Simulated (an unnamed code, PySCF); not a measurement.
This unnamed-code input computes a BLYP/def2-TZVPD energy:

Unnamed-code input:
```yaml
crystal:
  periodic: [false, false, false]
  atoms:
    - {symbol: C, position_ang: [-0.01841796, -0.01463781, -0.58537806]}
    - {symbol: O, position_ang: [0.13896265, 0.04111335, 0.57449014]}
    - {symbol: H, position_ang: [-1.00119339, -0.24107996, -1.08365280]}
basis:
  gaussian:
    orbitals: def2-TZVPD
hamiltonian:
  xc: {name: BLYP}
magnetization: {spin_polarized: true, initial_magnetization: 1}
output: {forces: true}
```

Question: Write the same calculation for PySCF and say what it gives.

Answer: 
```python
from pyscf import gto, scf, dft

mol = gto.M(
    atom='''
    C    -0.01841796   -0.01463781   -0.58537806
    O     0.13896265    0.04111335    0.57449014
    H    -1.00119339   -0.24107996   -1.08365280
    ''',
    basis='def2-tzvpd',
    charge=0,
    spin=1,
    verbose=4,
)

mf = dft.UKS(mol, xc='blyp').density_fit(auxbasis='def2-universal-jkfit')
mf.grids.level = 3
mf.conv_tol = 1e-9
mf.max_cycle = 100
mf.max_memory = 1500
mf.kernel()
if not mf.converged:
    mf = mf.newton()
    mf.kernel(mf.make_rdm1())
for _ in range(2):
    mo, _, stable, _ = mf.stability(return_status=True)
    if stable:
        break
    mf.kernel(mf.make_rdm1(mo, mf.mo_occ))
mf.analyze()
```
It gives -113.88710 Eh, and the unnamed code -113.88707 Eh, a difference of 0.03 mEh, from the treatment of integrals and grids.
